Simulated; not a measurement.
Computed with an electronic-structure code on PBE0-D4/def2-TZVP structures; ΔE is electronic, products minus reactants. CCSD(T)/CBS adds triple-zeta CCSD(T) − MP2 to the extrapolated MP2 energy (def2 sets, frozen cores). This one scheme is used for every species. Functionals use def2-TZVPP. Elements past krypton have def2 core potentials. For In outer-core shells are correlated without core-valence functions, which leaves a few kJ/mol of doubt a bond. One conformer a species, not always the lowest.

Reaction (hydrogenolysis of the In–O bond): `C[O][In]([O]C)[O]C` + H₂ → `C[O][InH][O]C` + CH₃OH

| level | ΔE (eV) |
| --- | --- |
| LDA (SPW92) | -0.33 |
| BLYP-D4 | -0.05 |
| ωB97X-V | -0.19 |
| MP2/def2-SVP | -0.02 |

Problem. What does CCSD(T)/CBS give? (Best estimate.)

Solution. The calculation gave: -0.10 eV. The listed levels differ from it by -0.23, 0.05, -0.09, 0.08 eV.

Largest T1 diagnostic among the species: 0.017.

In def2-TZVPP, CCSD(T) changes the Hartree–Fock value by +0.21 eV (the triples alone add +0.07 eV) and MP2 changes it by +0.28 eV. From BLYP to BHLYP (50 % exact exchange), in def2-TZVPP and without D4, ΔE moves by −0.17 eV. Leaving LDA and LC-ωPBE aside and taking each functional with its dispersion term where it has one, the values spread over 0.20 eV, from PBE0-D4 to BLYP-D4. LDA lies −0.13 eV from PBE without D4.

CCSD(T)/CBS has its own doubt, a few kJ/mol and more with outer-core shells, so smaller differences from it don't rank the levels.

Wall-clock times of runs on species here (2 to 16 atoms): CCSD(T)/def2-SVP single point (4 runs), 0.1 to 13 s each on 2 to 4 threads, plus one NVIDIA H100 GPU for one of the runs; PBE0-D4/def2-TZVP vibrational analysis (4 runs), 0.15 s to 3.9 min each on 2 to 4 threads, plus one NVIDIA H100 GPU for one of the runs. They ran on AMD EPYC 7R13 or Arm Neoverse V1 (where recorded). Some hosts and some GPUs were shared with other jobs. The program was a development build.
